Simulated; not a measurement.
Results of a calculation; reference values are marked as such.
Species: Lr35+. Configuration: [Xe] 4f14.

Code: a radial shooting solver on a logarithmic mesh with Libxc functionals. Model: Dirac Kohn-Sham, PBE, spin-unpolarised, spherical densities, finite nucleus; Fermi nuclear charge, rms radius 5.95 fm (estimated from 0.836 A^(1/3) + 0.57 fm).

Energy parts (eV):
| part | energy |
|---|---|
| total | -1011265.51 |
| kinetic | 1335713.63 |
| electron-nucleus | -2621198.31 |
| Hartree | 289115.67 |
| exchange-correlation | -14896.50 |

Orbitals (lengths in bohr, moments of r in powers of bohr; r(max) is where P^2 peaks; r(90%) holds 90 % of the orbital's charge):
| orbital | occ. | eigenvalue (eV) | r(90%) | r(max) | <1/r> | <r^4> | small-component weight |
|---|---|---|---|---|---|---|---|
| 1s1/2 | 2 | -154385.3 | 0.0215 | 0.006496 | 152.6 | 1.047e-07 | 1.67e-01 |
| 2s1/2 | 2 | -31072.20 | 0.0752 | 0.04045 | 39.72 | 0.00001331 | 4.03e-02 |
| 2p1/2 | 2 | -30175.62 | 0.0643 | 0.02771 | 39.87 | 7.266e-06 | 4.06e-02 |
| 2p3/2 | 4 | -23344.35 | 0.0801 | 0.03820 | 26.02 | 0.00001718 | 3.25e-02 |
| 3s1/2 | 2 | -8933.361 | 0.183 | 0.1151 | 14.24 | 0.0004710 | 1.41e-02 |
| 3p1/2 | 2 | -8510.951 | 0.175 | 0.1055 | 14.18 | 0.0003884 | 1.41e-02 |
| 3p3/2 | 4 | -6886.166 | 0.204 | 0.1260 | 10.50 | 0.0007223 | 1.17e-02 |
| 3d3/2 | 4 | -6225.266 | 0.181 | 0.09593 | 10.40 | 0.0004424 | 1.16e-02 |
| 3d5/2 | 6 | -5920.181 | 0.188 | 0.1012 | 9.754 | 0.0005229 | 1.10e-02 |
| 4s1/2 | 2 | -3194.465 | 0.378 | 0.2540 | 6.147 | 0.008828 | 5.41e-03 |
| 4p1/2 | 2 | -2994.723 | 0.377 | 0.2486 | 6.052 | 0.008655 | 5.32e-03 |
| 4p3/2 | 4 | -2539.276 | 0.429 | 0.2863 | 4.794 | 0.01469 | 4.41e-03 |
| 4d3/2 | 4 | -2225.729 | 0.428 | 0.2722 | 4.633 | 0.01415 | 4.20e-03 |
| 4d5/2 | 6 | -2145.256 | 0.442 | 0.2823 | 4.407 | 0.01615 | 4.00e-03 |
| 4f5/2 | 6 | -1734.579 | 0.425 | 0.2327 | 4.194 | 0.01352 | 3.67e-03 |
| 4f7/2 | 8 | -1711.269 | 0.432 | 0.2370 | 4.110 | 0.01436 | 3.59e-03 |
| 5s1/2 | 2 | -1493.858 | 0.704 | 0.4996 | 3.000 | 0.1097 | 2.20e-03 |
| 5p1/2 | 2 | -1404.820 | 0.718 | 0.5049 | 2.918 | 0.1177 | 2.12e-03 |
| 5p3/2 | 4 | -1257.532 | 0.796 | 0.5667 | 2.470 | 0.1785 | 1.85e-03 |

The highest occupied level is 5p3/2 at -1257.5 eV. The electron density at the nucleus is 1.574e+07 e/bohr^3. Summed over all electrons, <r^2> = 5.955 bohr^2, which gives a Langevin (diamagnetic) susceptibility term of -4.72 x 10^-6 cm^3/mol. For comparison, the ionisation energy in NIST's Atomic Spectra Database is 1280 eV (theoretical). In exact Kohn-Sham theory the highest level is minus the ionisation energy, but local and semilocal functionals leave it too shallow, through self-interaction and a potential that decays too fast; potentials with the right tail come closer. The density falls to 0.001 e/bohr^3 at r = 1.29 bohr.

The run behind this took 0.14 s (wall time) on one thread (processor not recorded).
